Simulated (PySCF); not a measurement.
A species of formula C8H15FO has this rotational fingerprint, computed with PBE0/pcSseg-1 in PySCF (dipole) on a GFN2-xTB geometry, gas phase:

- Rotational constants: A = 1914, B = 880.9, C = 799.6 MHz
- Dipole components: |μa| = 1.98 D, |μb| = 2.44 D, |μc| = 0.20 D
- Inertial defect: -205.74 u·Å²
- κ: -0.85

Question: Which structure is it? (One computed conformer of each.)
A. `[CH3:1][CH2:2][O:3][C@H:4]1[CH2:5][CH2:6][C@@H:7]([F:8])[CH2:9][CH2:10]1` with C1–C2–O3–C4 -178°, C2–O3–C4–C5 158°, O3–C4–C5–C6 66°, C4–C5–C6–C7 58°, C5–C6–C7–F8 -179°, C6–C7–C9–C10 59°
B. `[CH3:1][C@@H:2]([CH2:3][C:4]([CH3:5])([CH3:6])[CH3:7])[C:8](=[O:9])[F:10]` with C1–C2–C3–C4 -167°, C1–C2–C8–O9 103°
C. `[CH3:1][CH:2]([CH3:3])[C@@H:4]([CH3:5])[C@@H:6]([CH3:7])[C:8](=[O:9])[F:10]` with C1–C2–C4–C5 63°, C2–C4–C6–C7 55°, C4–C6–C8–O9 124°
D. `[CH3:1][CH:2]([CH3:3])[CH2:4][C:5]([CH3:6])([CH3:7])[C:8](=[O:9])[F:10]` with C1–C2–C4–C5 -176°, C2–C4–C5–C6 174°, C4–C5–C8–O9 138°
E. `[CH3:1][CH2:2][C@@H:3]([CH3:4])[C:5]([CH3:6])([CH3:7])[C:8](=[O:9])[F:10]` with C1–C2–C3–C4 76°, C2–C3–C5–C6 172°, C3–C5–C8–O9 -129°

Answer: B. It is C[C@@H](CC(C)(C)C)C(=O)F, an asymmetric top, point group C1. The candidates at the same level (rigid rotor, commonest isotopes):

```
                       SMILES  A (MHz)  B (MHz)  C (MHz)  μa (D)  μb (D)  μc (D)  Δ (u·Å²)  point group                        rotor
     CC[C@@H](C)C(C)(C)C(=O)F     1586     1076    875.2    2.00    2.42    0.38   -210.65           C1               asymmetric top
     C[C@@H](CC(C)(C)C)C(=O)F     1914    880.9    799.6    1.98    2.44    0.20   -205.74           C1               asymmetric top
          CC(C)CC(C)(C)C(=O)F     1771    975.0    858.1    1.67    2.62    0.31   -214.83           C1               asymmetric top
CC(C)[C@@H](C)[C@@H](C)C(=O)F     2173    782.2    736.8    3.16    1.22    0.34   -192.80           C1  near-prolate asymmetric top
      CCO[C@H]1CC[C@@H](F)CC1     2283    728.0    707.5    1.99    1.50    1.64   -201.28           C1  near-prolate asymmetric top
```

`CC(C)[C@@H](C)[C@@H](C)C(=O)F` has A 14 % too high; `CCO[C@H]1CC[C@@H](F)CC1` has A 19 % too high; `CC[C@@H](C)C(C)(C)C(=O)F` has B 22 % too high; `CC(C)CC(C)(C)C(=O)F` has B 11 % too high. No structure here is proved a minimum.

Cost: 5 timed runs behind this (PBE0/pcSseg-1 NMR shielding; inputs of 25 atoms) needed 62 s to 3.5 min of wall time each (median 2.6 min), on one thread of Arm Neoverse V2 (where recorded). Some hosts were shared with other jobs, which can slow a run.
